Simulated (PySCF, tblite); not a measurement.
Isomers of C5H10OSi2. Method: GFN2-xTB as coded in tblite; computed harmonic values from a numerical Hessian at the method's own geometry, unscaled. Against measured fundamentals such values can be off by several per cent, at times by over 20. Modes of hydrogen on silicon can be 10 to 20 % off. One conformer each.

Electronic energies: PBE0/pcSseg-1 single points on the GFN2-xTB geometries (PySCF, gas phase).

```csv
SMILES,"electronic energy, lowest = 0 (kJ/mol)"
O=C1CC=C([SiH2][SiH3])C1,164.7
C=C(C)[Si@@H]1C[SiH2]C1=O,224.2
CC#C[Si@@H]1CC[SiH2]O1,0.0
C#C[SiH2][Si@H]1C[C@H](O)C1,321.4
```

Q: How do GFN2-xTB zero-point energies change the relative energies?

A: 
```tsv
SMILES	ZPE (kJ/mol)	of it from modes above 1550 cm⁻¹	electronic (kJ/mol)	with ZPE, lowest = 0 (kJ/mol)	lowest mode (cm⁻¹)	rings
CC#C[Si@@H]1CC[SiH2]O1	343.8	180.0	0.0	0.0	16	1
O=C1CC=C([SiH2][SiH3])C1	327.7	176.4	164.7	148.5	22	1
C=C(C)[Si@@H]1C[SiH2]C1=O	336.9	188.0	224.2	217.3	21	1
C#C[SiH2][Si@H]1C[C@H](O)C1	336.6	182.4	321.4	314.1	9	1
```

The zero-point energies span 16.1 kJ/mol, from `O=C1CC=C([SiH2][SiH3])C1` to `CC#C[Si@@H]1CC[SiH2]O1`. The order is unchanged.

Q: And how do the electronic energies of GFN2-xTB itself compare?

A: `CC#C[Si@@H]1CC[SiH2]O1` 0.0; `O=C1CC=C([SiH2][SiH3])C1` 176.6; `C=C(C)[Si@@H]1C[SiH2]C1=O` 361.2; `C#C[SiH2][Si@H]1C[C@H](O)C1` 395.3 kJ/mol, lowest = 0. Against the energies above, taken from the same isomer `CC#C[Si@@H]1CC[SiH2]O1`, the largest difference is 137.0 kJ/mol.

Wall time of the runs with 18 atoms in the input: PBE0/pcSseg-1 NMR shielding in PySCF (4 runs), 34 s to 2.2 min each. They ran on one thread of various Arm Neoverse and Intel Xeon processors. Each time covers all that its run computed. The hosts were shared with other jobs.
